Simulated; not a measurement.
**Relaxing a trial structure of CH5AlOTe**

The starting geometry of this gas-phase singlet was optimised with GFN2-xTB; its bonds are those of `[CH3][Al]([OH])[TeH]`.

```
atom    x (Å)    y (Å)    z (Å)
   C  -2.1743   0.6607   0.6806
  Al  -0.5853  -0.4934   0.3371
   O   0.7013   0.0649  -0.5263
  Te  -0.4680  -2.8609   1.2261
   H  -2.5941   1.0595  -0.2471
   H   1.4389   0.3957  -1.0197
   H   1.0503  -2.9564   0.5951
   H  -2.9803   0.1335   1.1984
   H  -1.9159   1.5285   1.2952
```

**Question.** Predict what it relaxes into with r2SCAN-D4/def2-SVP.

**Answer.** It keeps its bonds, and is `[CH3][Al]([OH])[TeH]`.

The energy falls by 0.14 eV over 13 steps:

| step | E − E(last) (eV) |
| --- | --- |
| 1 | 0.139 |
| 2 | 0.107 |
| 4 | 0.099 |
| 5 | 0.098 |
| 6 | 0.096 |
| 8 | 0.054 |
| 9 | 0.050 |
| 10 | 0.005 |
| 12 | 0.000 |
| 13 | 0.000 |

Final geometry (Å):

```xyz
9

C    -2.1978    0.6620    0.6893
Al   -0.6094   -0.3900    0.3239
O     0.6404    0.3286   -0.5859
Te   -0.4007   -2.7789    1.1860
H    -2.6352    1.0377   -0.2515
H     1.4838   -0.0479   -0.8481
H     1.1129   -2.9317    0.5037
H    -2.9806    0.1044    1.2271
H    -1.9406    1.5480    1.2949
```

Frequencies at the end are all real (lowest 22 cm⁻¹). Atoms past krypton carry core potentials, without spin–orbit terms. Run with an electronic-structure code, 31 s on 2 threads of Intel(R) Xeon(R) 6975P-C (Granite Rapids), on a shared host.
